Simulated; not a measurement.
Reactions of Cl2HOY (`[OH][Y]([Cl])[Cl]`).

Gas-phase electronic energies from the program, PBE0-D4/def2-TZVP geometries. CBS: MP2 limit from def2 TZ/QZ plus the TZ coupled-cluster correction, frozen cores. This one scheme is used for every species. def2 core potentials past Kr. For Y outer-core shells are correlated without core-valence functions, which leaves a few kJ/mol of doubt a bond. Each species was taken in one conformer, which may not be the lowest.

(1) Order these by ΔE at CCSD(T)/CBS, lowest first. (Best estimate.)
A. `[OH][Y]([Cl])[Cl]` + CH₄ → `[CH3][Y]([Cl])[Cl]` + H₂O
B. `[OH][Y]([Cl])[Cl]` + NH₃ → `[NH2][Y]([Cl])[Cl]` + H₂O
C. `[OH][Y]([Cl])[Cl]` + H–F → `[OH][Y]([F])[Cl]` + HCl
D. `[OH][Y]([Cl])[Cl]` + `C[SiH2]BCl` → `[Cl][Y]([Cl])[Cl]` + `C[SiH2]BO`
E. `[OH][Y]([Cl])[Cl]` + `CC(O)(F)CF` → `[F][Y]([Cl])[Cl]` + `CC(O)(F)CO`
F. `[OH][Y]([Cl])[Cl]` + H₂O → `[OH][Y]([OH])[Cl]` + HCl

Largest T1 diagnostic: 0.013, for `[OH][Y]([F])[Cl]`.

Answers

(1) D (-82.6 kJ/mol), E (-49.0 kJ/mol), C (+6.2 kJ/mol), F (+57.4 kJ/mol), B (+74.5 kJ/mol), A (+207.4 kJ/mol).

Wall times of runs on species here: PBE0-D4/def2-TZVP vibrational analysis (14 runs), 0.8 s to 3.3 min each. They ran on 2 to 4 threads of various AMD EPYC, Arm Neoverse and Intel Xeon processors (where recorded). Some shared hosts; development build.
